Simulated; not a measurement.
Results of a calculation; reference values are marked as such.
The palladium ion Pd2+, configuration [Ar] 3d10 4s2 4p5.5 4d8.5 (fractional occupations, a model configuration). Level of theory: Dirac Kohn-Sham, PBE, spin-unpolarised, spherical densities, finite nucleus; open shells fill j = l - 1/2 first; Fermi nuclear charge, rms radius 4.5318 fm (a radial shooting solver on a logarithmic mesh with Libxc functionals).

Radial electron density D(r) = 4 pi r^2 rho(r):

```
   r/bohr * D(r) (the largest magnitude, 73.8, reaches the edge; | marks zero)
  0.00535 |             *
 0.007135 |                   *
 0.009517 |                           *
  0.01279 |                                   *
  0.01707 |                                         *
  0.02276 |                                           *
  0.03036 |                                         *
  0.04049 |                                     *
  0.05444 |                                       *
   0.0726 |                                               *
  0.09684 |                                                      *
   0.1292 |                                                *
   0.1723 |                                     *
   0.2316 |                                      *
   0.3089 |                                           *
    0.412 |                               *
   0.5495 |              *
   0.7329 |           *
   0.9775 |           *
    1.314 |       *
    1.753 |  *
    2.338 |*
    3.118 *
    4.159 *
    5.592 *
```

D(r) has 4 maxima, at r = 0.0224, 0.0992, 0.297, 0.902 bohr, and minima at 0.0446, 0.194, 0.682 bohr, inside which lie 2.04, 11.18, 29.10 electrons.

Cost: the run behind this took 0.16 s (wall time) on one thread (processor not recorded).
